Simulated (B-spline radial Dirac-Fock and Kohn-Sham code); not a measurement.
# Relativistic shifts of the levels of Am⁶⁸⁺

System: americium as Am⁶⁸⁺, configuration [Ar] 3d9.

Both columns are ΔSCF binding energies of the configuration average from a radial atomic solver: non-relativistic Hartree-Fock with a point nucleus, and Dirac-Fock with a finite nucleus and the Coulomb interaction alone, averaged over the two j levels with weights 2j+1.

```csv
shell,Hartree-Fock (eV),Dirac-Fock (eV),shift (eV),shift (%)
1s,112595.2,130558.2,+17963.06,+15.95
2s,23460.8,28559.5,+5098.72,+21.73
2p,22864.6,24710.6,+1846.05,+8.07
3s,9014.2,10470.4,+1456.16,+16.15
3p,8736.8,9360.1,+623.28,+7.13
3d,8254.4,8323.0,+68.60,+0.83
```

Relativity binds 1s, 2s, 2p, 3s, 3p, 3d more strongly, among those listed most of all 2s in relative terms.

Values without a named source are computed, but for edge energies of neutral atoms, which are taken from tables.
